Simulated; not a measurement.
All-electron atom: Nb in [Kr] 4d3 5s1 5p1 (not the ground configuration). All-electron calculation, non-relativistic Kohn-Sham, BLYP, spin-unpolarised, spherical densities, point nucleus; relativity is left out, which matters for an element this heavy. Program: a radial shooting solver on a logarithmic mesh with Libxc functionals.

Normalised radial functions P(r) = r R(r), r in bohr:

```
   r/bohr * 3p (the largest magnitude, 1.62, reaches the edge; | marks zero)
 0.001654                             *
 0.001926                             *
 0.002224                             *
 0.002589                             *
 0.003014                             *
 0.003509                             *
 0.004085                             *
 0.004756                             *
 0.005537                             *
 0.006394                             *
 0.007444                             |*
 0.008666                             |*
  0.01009                             |*
  0.01174                             |*
  0.01367                             | *
  0.01592                             | *
  0.01838                             |  *
   0.0214                             |   *
  0.02491                             |    *
    0.029                             |     *
  0.03376                             |      *
  0.03931                             |        *
  0.04576                             |         *
  0.05285                             |           *
  0.06152                             |            *
  0.07162                             |             *
  0.08338                             |              *
  0.09706                             |             *
    0.113                             |            *
   0.1315                             |         *
   0.1519                             |    *
   0.1769                            *|
   0.2059                      *      |
   0.2397               *             |
    0.279        *                    |
   0.3249    *                        |
   0.3782  *                          |
   0.4368  *                          |
   0.5084     *                       |
   0.5919          *                  |
   0.6891               *             |
   0.8022                    *        |
   0.9339                        *    |
    1.087                          *  |
    1.256                            *|
    1.462                            *|
    1.702                             *
    1.981                             *
    2.306                             *
    2.685                             *
    3.126                             *
     3.61                             *
    4.202                             *
    4.892                             *
    5.695                             *
     6.63                             *
    7.718                             *
    8.985                             *
    10.38                             *
    12.08                             *
    14.06                             *
    16.37                             *
```

3p: eigenvalue -345.76 eV, 1 radial node at r = 0.174 bohr, <r> = 0.451 bohr, 90 % of the charge inside 0.682 bohr.

Cost: the calculation behind this took 0.09 s of wall time on one thread (processor not recorded).
